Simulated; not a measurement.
Cost and result up the ladder for Hg(OMe)2 (C2H6HgO2) (11 atoms). Charge 0, multiplicity 1. Geometry: PBE-D4/def2-SVP.

```xyz
11

Hg    0.689    0.185   -0.124
O     1.303   -1.709   -0.310
C     0.699   -2.698    0.495
H    -0.393   -2.840    0.301
H     0.825   -2.535    1.594
H     1.199   -3.663    0.251
O     0.334    2.148    0.011
C    -0.901    2.644   -0.459
H    -1.790    2.258    0.100
H    -1.084    2.462   -1.547
H    -0.881    3.748   -0.313
```

The program on 4 threads of Intel Xeon Platinum 8259CL on a shared host. Times are rough, and most runs start from the orbitals of an earlier one. ωB97M-V/def2-TZVP serves as the yardstick here, not as an exact answer. Differences are given only for rows in sets of like size (and for xTB, whose basis is part of the method), since another set adds its own error. Binding counts from free atoms at the same level (Hg singlet, O triplet, C triplet, H doublet; other spins of the atoms weren't run), without zero-point energy or a counterpoise term.

In the def2 sets Hg takes a core potential; there is no spin–orbit coupling. HSE06 is defined as in plane-wave codes, on full-range PBE exchange. Correlated methods freeze 4 core orbitals; core or outer-core shells of Hg are correlated, in sets that lack core-valence functions.

Correlated methods converge slowly with the basis.

```tsv
level	functions	wall time	binding energy per atom (eV)	difference from ωB97M-V/def2-TZVP (eV)
PBE-D4/def2-SVP	118	1.4 s	3.51	–
PBE0-D4/def2-SVP	118	1.9 s	3.40	–
PBE-D4/def2-TZVP	203	2.1 s	3.50	0.09
PBE0-D4/def2-TZVP	203	3.4 s	3.39	-0.01
PBE-D4/def2-TZVPD	254	3.6 s	3.50	0.10
r2SCAN-D4/def2-TZVP	203	3.8 s	3.42	0.01
PBE0-D4/def2-TZVPD	254	4.9 s	3.39	-0.01
HSE06-D4/def2-TZVPD	254	5.5 s	3.40	-0.01
HSE06-D4/def2-TZVP (with forces)	203	6 s	3.39	-0.01
ωB97M-V/def2-TZVP	203	9 s	3.40	0.00
CCSD(T)/def2-TZVP	203	2.7 min	3.26	-0.14
```
